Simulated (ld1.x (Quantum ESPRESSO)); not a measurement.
# LDA (PZ) ultrasoft dataset for niobium (Nb), scalar-relativistic all-electron reference.

The input file (ld1.x (Quantum ESPRESSO) 7.5):

```
&input
   title='Nb', zed=41., rel=1, dft='PZ', iswitch=3,
   config='[Kr] 4d4 5s1 5p0',
   nld=3, rlderiv=2.65, eminld=-6.0, emaxld=5.0, deld=0.02
 /
 &inputp
   pseudotype=3, tm=.true., lloc=-1, rcloc=1.80,
   nlcc=.false.,
   file_pseudopw='Nb.UPF', file_wfcaegen='ae.wfc', file_wfcncgen='nc.wfc', file_beta='beta', file_chi='chi', file_wfcusgen='us.wfc'
 /
6
4S  1  0   2.00   0.00  1.50  1.60  0.0
5S  2  0   1.00   0.00  1.50  1.60  0.0
4P  2  1   6.00   0.00  1.90  2.45  0.0
5P  3  1   0.00   0.00  1.90  2.45  0.0
4D  3  2   4.00   0.00  1.70  2.15  0.0
4D  3  2   0.00   0.20  1.70  2.15  0.0
 &test
   configts(1)='4s2 4p6 4d4 5s1 5p0'
 /
```

Command:

```bash
ld1.x < Nb.in > Nb.out
```

Resulting log (shortened: banner, matrices, multipoles, cross overlaps and the repeated all-electron block are left out):

```
Program LD1 v.7.5
     --------------------------- All-electron run ----------------------------

     Nb
     scalar relativistic calculation

     atomic number is 41.00
     dft =PZ   lsd =0 sic =0 latt =0  beta=0.20 tr2=1.0E-14
     Exchange-correlation= PZ
                           (   1   1   0   0   0   0   0)
     mesh =1227 r(mesh) = 100.62774 a.u. xmin = -7.00 dx = 0.01250
     1 Ry =  13.60569312 eV, c = 137.03599908

     n l     nl                  e(Ry)          e(Ha)          e(eV)
     1 0     1S 1( 2.00)     -1380.4416      -690.2208    -18781.8653
     2 0     2S 1( 2.00)      -193.1375       -96.5688     -2627.7696
     2 1     2P 1( 6.00)      -172.5903       -86.2952     -2348.2108
     3 0     3S 1( 2.00)       -32.1818       -16.0909      -437.8556
     3 1     3P 1( 6.00)       -25.4660       -12.7330      -346.4823
     4 0     4S 1( 2.00)        -4.2968        -2.1484       -58.4612
     4 1     4P 1( 6.00)        -2.5437        -1.2719       -34.6094
     3 2     3D 1(10.00)       -14.4499        -7.2250      -196.6014
     4 2     4D 1( 4.00)        -0.2360        -0.1180        -3.2107
     5 0     5S 1( 1.00)        -0.3088        -0.1544        -4.2020
     5 1     5P 1( 0.00)        -0.0900        -0.0450        -1.2243

     final scf error:  2.5E-15 reached in  32 iterations

     Etot =   -7631.089184 Ry,   -3815.544592 Ha, -103826.257637 eV

     Ekin =    7854.886484 Ry,    3927.443242 Ha,  106871.175018 eV
     Encl =  -18393.077168 Ry,   -9196.538584 Ha, -250250.563535 eV
     Eh   =    3136.197874 Ry,    1568.098937 Ha,   42670.145846 eV
     Exc  =    -229.096374 Ry,    -114.548187 Ha,   -3117.014966 eV

     normalization and overlap integrals

     s(1S/1S) =  1.000000  <r> =   0.0361  <r2> =    0.0018  r(max) =   0.0235
     s(2S/2S) =  1.000000  <r> =   0.1582  <r2> =    0.0295  r(max) =   0.1335
     s(2P/2P) =  1.000000  <r> =   0.1378  <r2> =    0.0232  r(max) =   0.1066
     s(3S/3S) =  1.000000  <r> =   0.4441  <r2> =    0.2261  r(max) =   0.3961
     s(3P/3P) =  1.000000  <r> =   0.4465  <r2> =    0.2322  r(max) =   0.3912
     s(4S/4S) =  1.000000  <r> =   1.1576  <r2> =    1.5220  r(max) =   1.0242
     s(4P/4P) =  1.000000  <r> =   1.3025  <r2> =    1.9522  r(max) =   1.1179
     s(3D/3D) =  1.000000  <r> =   0.4333  <r2> =    0.2265  r(max) =   0.3325
     s(4D/4D) =  1.000000  <r> =   2.2167  <r2> =    6.2631  r(max) =   1.5090
     s(5S/5S) =  1.000000  <r> =   3.6816  <r2> =   15.5675  r(max) =   3.0387
     s(5P/5P) =  1.000000  <r> =   5.2641  <r2> =   32.4959  r(max) =   4.2056

     ------------------------ End of All-electron run ------------------------

     --------------------- Generating US pseudopotential ---------------------

      Generating local potential from pseudized AE potential:
      Matching radius rcloc =   1.8000

      Local pseudo, rcloc= 1.798 Estimated cut-off energy=     7.73 Ry

      Wfc   4S  rcut= 1.509  Using Troullier-Martins method
      Wfc-us  4S rcutus= 1.586  Estimated cut-off energy=    20.80 Ry

      Wfc   5S  rcut= 1.509  Using Troullier-Martins method
      Wfc-us  5S rcutus= 1.586  Estimated cut-off energy=    38.69 Ry

      Wfc   4P  rcut= 1.890  Using Troullier-Martins method
      Wfc-us  4P rcutus= 2.426  Estimated cut-off energy=    14.82 Ry

      Wfc   5P  rcut= 1.890  Using Troullier-Martins method
      Wfc-us  5P rcutus= 2.426  Estimated cut-off energy=    27.90 Ry

      Wfc   4D  rcut= 1.710  Using Troullier-Martins method
      Wfc-us  4D rcutus= 2.141  Estimated cut-off energy=    24.87 Ry

      Wfc   4D  rcut= 1.710  Using Troullier-Martins method
      Wfc-us  4D rcutus= 2.141  Estimated cut-off energy=    26.64 Ry

     ------------------- End of pseudopotential generation -------------------

     Computing logarithmic derivative in   2.66498
     Computing logarithmic derivative in   2.66498
     Computing the partial wave expansion
     R is outside the sphere for l=    0 j= 0.00
     R is outside the sphere for l=    0 j= 0.00
     R is outside the sphere for l=    1 j= 0.00
     R is outside the sphere for l=    1 j= 0.00
     R is outside the sphere for l=    2 j= 0.00
     R is outside the sphere for l=    2 j= 0.00

     ---------------------- Testing the pseudopotential ----------------------

     Nb
     scalar relativistic calculation

     atomic number is 41.00   valence charge is 13.00
     dft =PZ   lsd =0 sic =0 latt =0  beta=0.20 tr2=1.0E-14
     mesh =1227 r(mesh) = 100.62774 xmin = -7.00 dx = 0.01250

     n l     nl             e AE (Ry)        e PS (Ry)    De AE-PS (Ry)
     1 0     4S   1( 2.00)       -4.29682       -4.34273        0.04592  !
     2 1     4P   1( 6.00)       -2.54375       -2.58733        0.04358  !
     3 2     4D   1( 4.00)       -0.23598       -0.27035        0.03437  !
     2 0     5S   1( 1.00)       -0.30884       -0.25053       -0.05832  !
     3 1     5P   1( 0.00)       -0.08998       -0.07635       -0.01364  !

     eps = 9.2E-15  iter = 33

     Etot =   -7631.089184 Ry,   -3815.544592 Ha, -103826.257637 eV
     Etotps =  -113.732259 Ry,     -56.866129 Ha,   -1547.406212 eV

     Ekin =      26.608952 Ry,      13.304476 Ha,     362.033240 eV
     Encl =    -231.384675 Ry,    -115.692337 Ha,   -3148.148876 eV
     Ehrt =      92.231615 Ry,      46.115807 Ha,    1254.875046 eV
     Ecxc =     -13.024304 Ry,      -6.512152 Ha,    -177.204679 eV
     Epseu=      11.836152 Ry,       5.918076 Ha,     161.039058 eV

     ---------------------- End of pseudopotential test ----------------------
```

A Bessel basis up to 400 Ry misses an occupied level by 0.66 Ry, so cutoffs and ghosts were not judged. Its overlap operator is not positive definite in a basis up to 400 Ry (lowest eigenvalue p -0.79), so the file is unfit for use: the generalised eigenproblem breaks down once the basis is large enough, and its test numbers describe a broken file. The potential misses its own reference levels by up to 0.8 eV.

Generation and configuration tests took about 5.9 s on one core of a shared server CPU.

Transferability test of the new file with ld1.x, input:

```
&input
   title='Nb', zed=41., rel=1, dft='PZ', iswitch=2,
   config='[Kr] 4d4 5s1 5p0'
 /
 &test
   file_pseudo='Nb.UPF', nconf=10,
   configts(1)='4s2 4p6 4d4 5s1 5p0',
   configts(2)='4s2 4p6 4d4 5s0 5p0',
   configts(3)='4s2 4p6 4d3 5s0 5p0',
   configts(4)='4s2 4p6 4d2 5s0 5p0',
   configts(5)='4s2 4p6 4d5 5s0 5p0',
   configts(6)='4s2 4p6 4d4 5s0.5 5p0',
   configts(7)='4s2 4p6 4d4 5s0 5p1',
   configts(8)='4s2 4p6 4d1 5s0 5p0',
   configts(9)='4s2 4p6 4d4 5s1 5p0', lsdts(9)=1,
   configts(10)='4s2 4p6 4d4 5s0 5p0', lsdts(10)=1
 /
```

```bash
ld1.x < Nb.test.in > Nb.test.out
```

Pseudopotential blocks of its output, shortened (energy terms left out; the distinct warnings before each block abridged to one line each):

```
     ---------------------- Testing the pseudopotential ----------------------

     n l     nl             e AE (Ry)        e PS (Ry)    De AE-PS (Ry)
     1 0     4S   1( 2.00)       -4.29682       -4.34273        0.04592  !
     2 1     4P   1( 6.00)       -2.54375       -2.58733        0.04358  !
     3 2     4D   1( 4.00)       -0.23598       -0.27035        0.03437  !
     2 0     5S   1( 1.00)       -0.30884       -0.25053       -0.05832  !
     3 1     5P   1( 0.00)       -0.08998       -0.07635       -0.01364  !

     eps = 9.1E-15  iter = 33

     Etot =   -7631.089184 Ry,   -3815.544592 Ha, -103826.257637 eV
     Etotps =  -113.732259 Ry,     -56.866129 Ha,   -1547.406214 eV

     ---------------------- End of pseudopotential test ----------------------

          ---------------------- Testing the pseudopotential ----------------------

     n l     nl             e AE (Ry)        e PS (Ry)    De AE-PS (Ry)
     1 0     4S   1( 2.00)       -4.77450       -4.78161        0.00711  !
     2 1     4P   1( 6.00)       -3.02347       -3.02798        0.00451
     3 2     4D   1( 4.00)       -0.70195       -0.70196        0.00001
     2 0     5S   1( 0.00)       -0.71540       -0.61042       -0.10498  !
     3 1     5P   1( 0.00)       -0.43483       -0.37607       -0.05876  !

     eps = 5.5E-15  iter = 19

     Etot =   -7630.580857 Ry,   -3815.290429 Ha, -103819.341497 eV
     Etotps =  -113.308120 Ry,     -56.654060 Ha,   -1541.635511 eV
     dEtot_ae =       0.508327 Ry
     dEtot_ps =       0.424139 Ry,   Delta E=       0.084188 Ry

     ---------------------- End of pseudopotential test ----------------------

          Warning: n=2, l=0 expected 1 nodes, found 2
     ---------------------- Testing the pseudopotential ----------------------

     n l     nl             e AE (Ry)        e PS (Ry)    De AE-PS (Ry)
     1 0     4S   1( 2.00)       -5.58687       -5.61082        0.02395  !
     2 1     4P   1( 6.00)       -3.82303       -3.84136        0.01833  !
     3 2     4D   1( 3.00)       -1.42034       -1.42706        0.00673  !
     2 0     5S   1( 0.00)       -1.26415       -1.19216       -0.07199  !
     3 1     5P   1( 0.00)       -0.90677       -0.81681       -0.08996  !

     eps = 8.1E-15  iter = 19

     Etot =   -7629.531570 Ry,   -3814.765785 Ha, -103805.065210 eV
     Etotps =  -112.256306 Ry,     -56.128153 Ha,   -1527.324846 eV
     dEtot_ae =       1.557615 Ry
     dEtot_ps =       1.475953 Ry,   Delta E=       0.081661 Ry

     ---------------------- End of pseudopotential test ----------------------

          ---------------------- Testing the pseudopotential ----------------------

     n l     nl             e AE (Ry)        e PS (Ry)    De AE-PS (Ry)
     1 0     4S   1( 2.00)       -6.54292       -6.60224        0.05932  !
     2 1     4P   1( 6.00)       -4.75863       -4.80567        0.04705  !
     3 2     4D   1( 2.00)       -2.26311       -2.28924        0.02614  !
     2 0     5S   1( 0.00)       -1.89165       -1.66313       -0.22851  !
     3 1     5P   1( 0.00)       -1.46218       -1.39357       -0.06862  !

     eps = 4.9E-15  iter = 19

     Etot =   -7627.698951 Ry,   -3813.849476 Ha, -103780.131168 eV
     Etotps =  -110.408441 Ry,     -55.204220 Ha,   -1502.183362 eV
     dEtot_ae =       3.390233 Ry
     dEtot_ps =       3.323818 Ry,   Delta E=       0.066415 Ry

     ---------------------- End of pseudopotential test ----------------------

          ---------------------- Testing the pseudopotential ----------------------

     n l     nl             e AE (Ry)        e PS (Ry)    De AE-PS (Ry)
     1 0     4S   1( 2.00)       -4.16728       -4.17102        0.00374
     2 1     4P   1( 6.00)       -2.42078       -2.42270        0.00192
     3 2     4D   1( 5.00)       -0.15443       -0.15420       -0.00024
     2 0     5S   1( 0.00)       -0.27298       -0.20669       -0.06629  !
     3 1     5P   1( 0.00)       -0.07369       -0.05037       -0.02332  !

     eps = 4.5E-15  iter = 16

     Etot =   -7630.991945 Ry,   -3815.495972 Ha, -103824.934624 eV
     Etotps =  -113.718827 Ry,     -56.859413 Ha,   -1547.223457 eV
     dEtot_ae =       0.097240 Ry
     dEtot_ps =       0.013432 Ry,   Delta E=       0.083807 Ry

     ---------------------- End of pseudopotential test ----------------------

          ---------------------- Testing the pseudopotential ----------------------

     n l     nl             e AE (Ry)        e PS (Ry)    De AE-PS (Ry)
     1 0     4S   1( 2.00)       -4.52399       -4.54887        0.02489  !
     2 1     4P   1( 6.00)       -2.77208       -2.79494        0.02286  !
     3 2     4D   1( 4.00)       -0.45915       -0.47642        0.01727  !
     2 0     5S   1( 0.50)       -0.50656       -0.42532       -0.08123  !
     3 1     5P   1( 0.00)       -0.25626       -0.22270       -0.03356  !

     eps = 4.6E-15  iter = 25

     Etot =   -7630.885974 Ry,   -3815.442987 Ha, -103823.492824 eV
     Etotps =  -113.563722 Ry,     -56.781861 Ha,   -1545.113150 eV
     dEtot_ae =       0.203210 Ry
     dEtot_ps =       0.168537 Ry,   Delta E=       0.034673 Ry

     ---------------------- End of pseudopotential test ----------------------

          ---------------------- Testing the pseudopotential ----------------------

     n l     nl             e AE (Ry)        e PS (Ry)    De AE-PS (Ry)
     1 0     4S   1( 2.00)       -4.38811       -4.43240        0.04429  !
     2 1     4P   1( 6.00)       -2.63554       -2.67709        0.04155  !
     3 2     4D   1( 4.00)       -0.31920       -0.35293        0.03373  !
     2 0     5S   1( 0.00)       -0.36940       -0.30817       -0.06123  !
     3 1     5P   1( 1.00)       -0.13900       -0.12320       -0.01579  !

     eps = 8.2E-15  iter = 31

     Etot =   -7630.865136 Ry,   -3815.432568 Ha, -103823.209299 eV
     Etotps =  -113.557733 Ry,     -56.778866 Ha,   -1545.031665 eV
     dEtot_ae =       0.224049 Ry
     dEtot_ps =       0.174526 Ry,   Delta E=       0.049523 Ry

     ---------------------- End of pseudopotential test ----------------------

          BEWARE! Errors in PS-KS equations
     Warning: n=1, l=0 expected 0 nodes, found 1
     Warning: n=2, l=1 expected 0 nodes, found 1
     Warning: n=3, l=1 expected 1 nodes, found 3
     ---------------------- Testing the pseudopotential ----------------------

     n l     nl             e AE (Ry)        e PS (Ry)    De AE-PS (Ry)
     1 0     4S   1( 2.00)       -7.60773       -8.76689        1.15915  !
     2 1     4P   1( 6.00)       -5.79677       -6.71968        0.92291  !
     3 2     4D   1( 1.00)       -3.20380       -4.17416        0.97036  !
     2 0     5S   1( 0.00)       -2.58224       -2.95179        0.36954  !
     3 1     5P   1( 0.00)       -2.08529       -2.08529        0.00000

     eps = 2.4E-15  iter = 29

     Etot =   -7624.972995 Ry,   -3812.486497 Ha, -103743.042639 eV
     Etotps =   -62.026007 Ry,     -31.013003 Ha,    -843.906810 eV
     dEtot_ae =       6.116190 Ry
     dEtot_ps =      51.706252 Ry,   Delta E=     -45.590063 Ry

     ---------------------- End of pseudopotential test ----------------------
```

The test run then stopped with an error in chargeps: “negative rho”.
